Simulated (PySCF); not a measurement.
Several orderings of computed values.

Species are written as SMILES; each is one conformer at its optimised geometry, gas phase (atoms past krypton carry core potentials, spin–orbit coupling is left out). Electronic properties by PySCF.

The conformers computed, where there is a choice (atom-mapped SMILES and torsion angles):
- `[CH3:1][CH:2]([CH3:3])[O:4][C@H:5]1[CH2:6][S:7][BH:8][S:9]1`: C1–C2–O4–C5 93°, C2–O4–C5–C6 158°
- `[CH2:1]=[CH:2][C:3](=[CH2:4])[CH2:5][F:6]`: C1–C2–C3–C4 179°, C2–C3–C5–F6 -179°
- `[SiH3:1][O:2][SiH:3]1[CH:4]=[CH:5][CH:6]=[CH:7]1`: Si1–O2–Si3–C4 -59°
- `[OH:1][SiH:2]1[CH:3]=[CH:4][SiH2:5][CH:6]=[CH:7]1`: H–O1–Si2–C3 62°

The conformers of `F[C@H]1C=CCC1` and `C[C@@H]1CCN([Si@@H](C)P)C1` aren't listed.

(1) Rank by smallest rotational constant, highest first (PBE0-D3(BJ)/def2-SVP).
A. `[H][Cu]<-[NH3]`
B. `C1=C[SiH](O[SiH3])C=C1`
C. `C=CC(=C)CF`
D. `O=S1(CCC1)=O`
E. `CC(C)O[C@H]1CSBS1`
F. `[Br][GeH2][Br]`
G. `[CH3][Zn][F]`

(2) Rank by HOMO energy, lowest first (PBE0/def2-SVPD at PBE0-D3(BJ)/def2-SVP geometries).
A. `F[C@H]1C=CCC1`
B. `O=S1(=O)CCC1`
C. `C[Se](C)->[In]([CH3])([CH3])[CH3]`
D. `S1[C@H](CSB1)OC(C)C`
E. `[CH3][Zn][F]`
F. `[H][Cu]<-[NH3]`

(3) By how much do the two ends of that ranking differ?

(4) Rank by electronic spatial extent ⟨r²⟩ about the centre of nuclear charge, lowest first (PBE0/def2-SVPD at PBE0-D3(BJ)/def2-SVP geometries).
A. `[H][Cu]<-[NH3]`
B. `C(O[C@H]1CSBS1)(C)C`
C. `[CH3][Zn][F]`
D. `O=S1(=O)CCC1`

(5) Give the two extremes of that set in Å².

(6) Rank by vertical ionisation energy, highest first (ΔSCF wB97X-D/def2-SVPD at PBE0-D3(BJ)/def2-SVP geometries).
A. `C[C@@H]1CCN([Si@@H](C)P)C1`
B. `O[SiH]1C=C[SiH2]C=C1`
C. `[Br][GeH2][Br]`
D. `C=CC(=C)CF`

(7) Rank by lowest triplet excitation (Tamm–Dancoff), highest first (TDA PBE0/def2-SVPD at PBE0-D3(BJ)/def2-SVP geometries).
A. `[H][Cu]<-[NH3]`
B. `C[Se](C)->[In]([CH3])([CH3])[CH3]`
C. `O=S1(=O)CCC1`
D. `C1C[C@H](C=C1)F`
E. `[CH3][Zn][F]`

(8) By how much do the two ends of that ranking differ?

(9) Rank by HOMO–LUMO gap, lowest first (PBE0/def2-SVPD at PBE0-D3(BJ)/def2-SVP geometries).
A. `C[Se](C)->[In]([CH3])([CH3])[CH3]`
B. `O=S1(=O)CCC1`
C. `F[C@H]1C=CCC1`
D. `CC(C)O[C@H]1CSBS1`
E. `[CH3][Zn][F]`
F. `[H][Cu]<-[NH3]`

(10) By how much do the two ends of that ranking differ?

Answers

(1) A (8.205 GHz), G (4.217 GHz), D (2.682 GHz), C (1.812 GHz), B (1.064 GHz), F (0.782 GHz), E (0.549 GHz).

(2) E (-8.82 eV), B (-8.40 eV), A (-7.61 eV), D (-6.94 eV), C (-6.61 eV), F (-5.54 eV).

(3) By 3.28 eV, between `[H][Cu]<-[NH3]` and `[CH3][Zn][F]`.

(4) A (189 bohr²), C (307 bohr²), D (574 bohr²), B (2031 bohr²).

(5) `[H][Cu]<-[NH3]`: 53 Å²; `CC(C)O[C@H]1CSBS1`: 569 Å².

(6) C (10.79 eV), B (9.83 eV), D (9.00 eV), A (7.74 eV).

(7) C (7.14 eV), E (6.08 eV), B (4.80 eV), D (4.22 eV), A (3.52 eV).

(8) By 3.62 eV, between `O=S1(=O)CCC1` and `[H][Cu]<-[NH3]`.

(9) F (4.96 eV), D (6.13 eV), A (6.26 eV), C (7.46 eV), E (8.20 eV), B (8.67 eV).

(10) By 3.71 eV, between `O=S1(=O)CCC1` and `[H][Cu]<-[NH3]`.

Wall times: PBE0-D3(BJ)/def2-SVP geometry optimisation (7 runs, 5 to 20 atoms), 5.6 s to 3.7 min each; TDDFT PBE0/def2-SVPD (6 runs, 6 to 22 atoms), 4.4 s to 10 min each; TDDFT wB97X-D/def2-SVPD (4 runs, 5 to 25 atoms), 38 s to 2.7 min each. They ran on one thread of various Arm Neoverse and Intel Xeon processors (where recorded). The times give a sense of scale, and aren't a controlled comparison. Some hosts were shared with other jobs, which can slow a run.
